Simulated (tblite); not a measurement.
Compound: C₄H₁₂F₃NSi₂.
Atom-mapped SMILES: `[CH3:1][NH:2][CH2:3][C@@H:4]([SiH3:5])[Si@H:6]([F:7])[CH:8]([F:9])[F:10]` (hydrogens: H11, H12, H13 on C1; H14 on N2; H15, H16 on C3; H17 on C4; H18, H19, H20 on Si5; H21 on Si6; H22 on C8)

Geometry (GFN2-xTB, Å), atoms numbered from 1 in this order:
```
atom  x, y, z in Å
C1     2.2849    0.9855    0.7604
N2     1.0591    0.6699    0.0508
C3     0.9368   -0.6900   -0.4732
C4    -0.5703   -0.9298   -0.4456
Si5   -1.0802   -2.7260   -0.1044
Si6   -1.0282    0.3380    0.8981
F7    -2.5614   -0.0731    1.3419
C8    -1.4160    2.1271    0.2674
F9    -1.1970    2.2662   -1.0770
F10   -0.5906    3.0437    0.8525
H11    2.2256    2.0086    1.1265
H12    3.1722    0.8804    0.1278
H13    2.3803    0.3153    1.6140
H14    0.9341    1.3356   -0.7070
H15    1.4400   -1.3629    0.2244
H16    1.3930   -0.8175   -1.4598
H17   -1.0046   -0.6238   -1.4006
H18   -0.5338   -3.5665   -1.1776
H19   -2.5314   -2.8511   -0.0651
H20   -0.4708   -3.1273    1.1664
H21   -0.4081    0.3624    2.2101
H22   -2.4440    2.4548    0.4570
```

All values are computed: GFN2-xTB (tblite) harmonic vibrations without scaling, gas phase. The method is semi-empirical: single wavenumbers can be off by several per cent or more. Modes of hydrogen on silicon can be 10 to 20 % off. One conformer, not necessarily the lowest.

Harmonic wavenumbers (cm⁻¹): 43.9, 55.2, 68.4, 104.4, 106.1, 112.0, 137.4, 178.9, 201.6, 211.5, 256.9, 270.1, 302.7, 358.0, 389.7, 442.3, 506.1, 511.7, 550.0, 605.1, 645.7, 687.7, 717.0, 768.5, 784.7, 792.7, 802.3, 881.5, 918.1, 966.1, 982.7, 993.2, 1054.7, 1078.8, 1089.6, 1116.7, 1138.5, 1171.6, 1237.1, 1245.7, 1248.7, 1273.7, 1317.1, 1367.2, 1412.3, 1478.6, 1486.5, 1493.9, 2224.1, 2248.3, 2323.1, 2371.7, 2929.2, 2933.8, 2941.9, 2946.1, 2974.1, 3021.2, 3036.4, 3358.7.

A = 1204, B = 708.6, C = 546.0 MHz; mass 187.046 u (most abundant isotopes); point group C1, symmetry number 1.

Task: Zero-point energy?

Result: Half the sum of the wavenumbers: 34436 cm⁻¹ = 98.46 kcal/mol.

Task: What is S at 200 K and 1 bar for an ideal gas of classical rigid rotors and harmonic oscillators?

Result: Translation 39.63, rotation 29.72, vibration 31.24: S = 100.6 cal/(mol K).

Task: And Cp and H(200 K) − H(0)?

Result: Cp = 39.31 cal/(mol K), of which vibrations give 31.36 (their classical limit is 60 R = 119.2); H(200 K) − H(0) = 4.94 kcal/mol without the zero-point energy, 3.35 from vibrations.

Task: What must be added to the electronic energy to get the Gibbs energy at 200 K and 1 bar?

Result: ZPE + [H(200 K) − H(0)] − T·S = 98.46 + 4.94 − 20.12 = 83.28 kcal/mol.

Task: Which modes carry the vibrational entropy at 200 K?

Result: 43.9 cm⁻¹: 4.29; 55.2 cm⁻¹: 3.84; 68.4 cm⁻¹: 3.42; 104.4 cm⁻¹: 2.60; 106.1 cm⁻¹: 2.57; 112.0 cm⁻¹: 2.47 cal/(mol K); the other 54 give 12.06 together.

Task: How do the functions run with temperature in this model?

Result: 
| T (K) | S (cal/(mol K)) | Cp (cal/(mol K)) | H − H(0) (kcal/mol) | G − H(0) (kcal/mol) | ln q(vib) |
| --- | --- | --- | --- | --- | --- |
| 150 | 90.3 | 32.8 | 3.14 | -10.40 | 5.15 |
| 250 | 110.0 | 45.7 | 7.07 | -20.45 | 9.36 |
| 298.15 | 118.6 | 51.8 | 9.42 | -25.95 | 11.31 |
| 400 | 135.5 | 63.4 | 15.30 | -38.91 | 15.28 |
| 600 | 164.7 | 80.4 | 29.80 | -69.01 | 22.58 |
| 900 | 200.6 | 96.2 | 56.51 | -123.99 | 32.42 |

q(vib) and H(0) count from the zero-point level.

Hindered rotation and anharmonicity are outside this model. Other conformers, if any are populated, would add a mixing term that is left out. The structure is chiral; the term R ln 2 for an equal mix with its mirror image is left out.

Hardware: Arm Neoverse N1, one thread, on a shared host. Cost: 2.1 s wall. The figure is for the frequency step alone.
